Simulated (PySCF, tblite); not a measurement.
Isomers of C5H11ClSSi2, one GFN2-xTB conformer each. Single-point energies are computed at PBE0/pcSseg-1 (PySCF, gas phase, no added dispersion term), electronic only.

| SMILES | GFN2-xTB relative energy (kcal/mol) |
| --- | --- |
| [SiH3]/C=C(/Cl)S[SiH2]C1CC1 | 0.0 |
| CC(=S)C/C=C(\Cl)[SiH2][SiH3] | 17.5 |

Conformers: `[SiH3:1]/[CH:2]=[C:3](/[Cl:4])[S:5][SiH2:6][CH:7]1[CH2:8][CH2:9]1` with C2–C3–S5–Si6 -152°, C3–S5–Si6–C7 50°, S5–Si6–C7–C8 -140°; `[CH3:1][C:2](=[S:3])[CH2:4]/[CH:5]=[C:6](\[Cl:7])[SiH2:8][SiH3:9]` with C1–C2–C4–C5 -84°, C2–C4–C5–C6 103°, C5–C6–Si8–Si9 113°.

**Question.** What does PBE0/pcSseg-1 give for the same structures?

**Answer.** 
| SMILES | PBE0/pcSseg-1 E (Eh) | PBE0/pcSseg-1 (kcal/mol) | GFN2-xTB (kcal/mol) | point group |
| --- | --- | --- | --- | --- |
| [SiH3]/C=C(/Cl)S[SiH2]C1CC1 | -1633.63362 | 0.0 | 0.0 | C1 |
| CC(=S)C/C=C(\Cl)[SiH2][SiH3] | -1633.62698 | 4.2 | 17.5 | C1 |

Both levels put the same isomer lowest. As drawn, the lower has a three-membered ring, which the higher lacks; the higher has an Si–Si bond and a C=S bond, which the lower lacks.

**Question.** Which frontier levels, dipoles and rotational constants go with these structures?

**Answer.** 
```
                      SMILES  HOMO (eV, PBE0/pcSseg-1)  LUMO (eV)  dipole (D)       A, B, C (MHz)
 [SiH3]/C=C(/Cl)S[SiH2]C1CC1                     -6.84      -0.81        1.98  1367, 479.9, 443.8
CC(=S)C/C=C(\Cl)[SiH2][SiH3]                     -6.41      -2.17        1.72  1249, 401.9, 373.4
```

**Question.** What happens when harmonic zero-point energies from GFN2-xTB frequencies are added?

**Answer.** 
```
                      SMILES  ZPE (kcal/mol)  electronic (kcal/mol)  with ZPE (kcal/mol)
 [SiH3]/C=C(/Cl)S[SiH2]C1CC1            85.2                    0.0                  0.0
CC(=S)C/C=C(\Cl)[SiH2][SiH3]            84.3                    4.2                  3.2
```

The zero-point energies span 0.9 kcal/mol. The order is unchanged.

Wall times with 20 atoms in the input: PBE0/pcSseg-1 NMR shielding in PySCF (2 runs), 74 s to 2.1 min each. They ran on one thread of Arm Neoverse N1 or Arm Neoverse V1. Each time covers all that its run computed. The hosts were shared with other jobs.
